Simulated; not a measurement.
The numbers below are computed, except where a source is named.
All-electron atom: Pu I in [Rn] 5f6 7s2 (the NIST ground configuration).

Code: a radial shooting solver on a logarithmic mesh with Libxc functionals. Model: Dirac Kohn-Sham, LDA (Slater exchange, Perdew-Wang correlation), spin-unpolarised, spherical densities, point nucleus; open shells fill j = l - 1/2 first.

Energy parts (eV):
part                       energy
total                  -807562.47
kinetic                1003251.76
electron-nucleus      -2098202.65
Hartree                 300549.18
exchange-correlation    -13160.77

Orbitals (lengths in bohr, moments of r in powers of bohr; <r^-3> diverges for s and p1/2; r(max) is where P^2 peaks; r(90%) holds 90 % of the orbital's charge):
[
 {"orbital": "1s1/2", "occ.": "2", "eigenvalue (eV)": "-122012.6", "<r^-3>": "-", "r(90%)": "0.0245", "r(max)": "0.007800"},
 {"orbital": "2s1/2", "occ.": "2", "eigenvalue (eV)": "-22972.36", "<r^-3>": "-", "r(90%)": "0.0866", "r(max)": "0.04695"},
 {"orbital": "2p1/2", "occ.": "2", "eigenvalue (eV)": "-22165.49", "<r^-3>": "-", "r(90%)": "0.0749", "r(max)": "0.03331"},
 {"orbital": "2p3/2", "occ.": "4", "eigenvalue (eV)": "-17904.83", "<r^-3>": "38190", "r(90%)": "0.0889", "r(max)": "0.04252"},
 {"orbital": "3s1/2", "occ.": "2", "eigenvalue (eV)": "-5836.330", "<r^-3>": "-", "r(90%)": "0.211", "r(max)": "0.1327"},
 {"orbital": "3p1/2", "occ.": "2", "eigenvalue (eV)": "-5470.014", "<r^-3>": "-", "r(90%)": "0.203", "r(max)": "0.1227"},
 {"orbital": "3p3/2", "occ.": "4", "eigenvalue (eV)": "-4482.766", "<r^-3>": "9558", "r(90%)": "0.229", "r(max)": "0.1410"},
 {"orbital": "3d3/2", "occ.": "4", "eigenvalue (eV)": "-3908.080", "<r^-3>": "1706", "r(90%)": "0.204", "r(max)": "0.1081"},
 {"orbital": "3d5/2", "occ.": "6", "eigenvalue (eV)": "-3710.215", "<r^-3>": "1296", "r(90%)": "0.211", "r(max)": "0.1130"},
 {"orbital": "4s1/2", "occ.": "2", "eigenvalue (eV)": "-1502.841", "<r^-3>": "-", "r(90%)": "0.443", "r(max)": "0.2950"},
 {"orbital": "4p1/2", "occ.": "2", "eigenvalue (eV)": "-1337.017", "<r^-3>": "-", "r(90%)": "0.445", "r(max)": "0.2907"},
 {"orbital": "4p3/2", "occ.": "4", "eigenvalue (eV)": "-1076.557", "<r^-3>": "2551", "r(90%)": "0.497", "r(max)": "0.3260"},
 {"orbital": "4d3/2", "occ.": "4", "eigenvalue (eV)": "-814.1377", "<r^-3>": "429.5", "r(90%)": "0.504", "r(max)": "0.3133"},
 {"orbital": "4d5/2", "occ.": "6", "eigenvalue (eV)": "-766.5980", "<r^-3>": "317.2", "r(90%)": "0.519", "r(max)": "0.3234"},
 {"orbital": "4f5/2", "occ.": "6", "eigenvalue (eV)": "-420.9731", "<r^-3>": "79.39", "r(90%)": "0.523", "r(max)": "0.2732"},
 {"orbital": "4f7/2", "occ.": "8", "eigenvalue (eV)": "-408.3510", "<r^-3>": "74.08", "r(90%)": "0.531", "r(max)": "0.2776"},
 {"orbital": "5s1/2", "occ.": "2", "eigenvalue (eV)": "-335.1169", "<r^-3>": "-", "r(90%)": "0.903", "r(max)": "0.6089"},
 {"orbital": "5p1/2", "occ.": "2", "eigenvalue (eV)": "-269.6145", "<r^-3>": "-", "r(90%)": "0.945", "r(max)": "0.6252"},
 {"orbital": "5p3/2", "occ.": "4", "eigenvalue (eV)": "-205.9867", "<r^-3>": "620.1", "r(90%)": "1.06", "r(max)": "0.6981"},
 {"orbital": "5d3/2", "occ.": "4", "eigenvalue (eV)": "-110.5075", "<r^-3>": "86.85", "r(90%)": "1.21", "r(max)": "0.7505"},
 {"orbital": "5d5/2", "occ.": "6", "eigenvalue (eV)": "-101.0775", "<r^-3>": "63.07", "r(90%)": "1.25", "r(max)": "0.7743"},
 {"orbital": "5f5/2", "occ.": "6", "eigenvalue (eV)": "-2.2296", "<r^-3>": "6.689", "r(90%)": "2.39", "r(max)": "0.9873"},
 {"orbital": "5f7/2", "occ.": "0", "eigenvalue (eV)": "-1.2375", "<r^-3>": "5.917", "r(90%)": "2.57", "r(max)": "1.009"},
 {"orbital": "6s1/2", "occ.": "2", "eigenvalue (eV)": "-48.6769", "<r^-3>": "-", "r(90%)": "2.02", "r(max)": "1.295"},
 {"orbital": "6p1/2", "occ.": "2", "eigenvalue (eV)": "-29.8701", "<r^-3>": "-", "r(90%)": "2.31", "r(max)": "1.414"},
 {"orbital": "6p3/2", "occ.": "4", "eigenvalue (eV)": "-19.9822", "<r^-3>": "90.37", "r(90%)": "2.72", "r(max)": "1.623"},
 {"orbital": "7s1/2", "occ.": "2", "eigenvalue (eV)": "-4.0184", "<r^-3>": "-", "r(90%)": "6.03", "r(max)": "3.462"}
]

The highest occupied level is 5f5/2 at -2.230 eV. For comparison, the ionisation energy in NIST's Atomic Spectra Database is 6.026 eV (measured). In exact Kohn-Sham theory the highest level is minus the ionisation energy, but local and semilocal functionals leave it too shallow, through self-interaction and a potential that decays too fast; potentials with the right tail come closer. Summed over all electrons, <r^2> = 97.36 bohr^2, which gives a Langevin (diamagnetic) susceptibility term of -77.1 x 10^-6 cm^3/mol. The density falls to 0.001 e/bohr^3 at r = 5.22 bohr.

Beside tabulated values, note that spin-unpolarised runs miss the spin-polarisation part of the exchange energy of open shells.

The run behind this took 0.31 s of wall time on one thread (processor not recorded).
